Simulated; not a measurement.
Exchange energies: the exact (Fock) value of the Kohn-Sham orbitals and density-functional approximations, as 100 (|E| - |E exact|)/|E exact|, negative where the magnitude is too small. Species: Cm3+ [Rn] 5f7; C3+ [He] 2s1; Sn4+ [Kr] 4d10; Rg [Rn] 5f14 6d10 7s1; Db5+ [Rn] 5f14. Calculated with a radial shooting solver on a logarithmic mesh with Libxc functionals: non-relativistic Kohn-Sham, exchange-only PBE, spin-polarised, spherical densities, point nucleus. Every spin shell is full or empty, so the densities are truly spherical. Functionals are evaluated on that one density, not self-consistently.

| functional | Cm3+ | C3+ | Sn4+ | Rg | Db5+ |
|---|---|---|---|---|---|
| exact (hartree) | -461.878 | -3.94063 | -157.745 | -586.827 | -534.811 |
| LDA | -3.51 | -13.31 | -4.92 | -3.29 | -3.35 |
| B88 | +0.05 | -0.30 | -0.02 | +0.02 | +0.06 |
| PBE | -0.34 | -1.27 | -0.48 | -0.35 | -0.32 |
| PW86 | -0.46 | +0.46 | -0.25 | -0.52 | -0.47 |
| WC | -0.58 | -3.30 | -0.92 | -0.56 | -0.55 |
| AM05 | -3.34 | -10.39 | -4.57 | -3.15 | -3.20 |
| APBE | +0.20 | +0.29 | +0.26 | +0.16 | +0.20 |
| TPSS | -0.48 | +0.37 | -0.32 | -0.52 | -0.48 |
| Tao-Mo | -0.83 | +0.50 | -0.84 | -0.84 | -0.82 |
| TASK | -1.69 | -1.51 | -2.22 | -1.62 | -1.61 |

Time and hardware: 5 timed runs behind this took 0.12 to 0.54 s of wall time each (median 0.45 s), on one thread (processor not recorded).
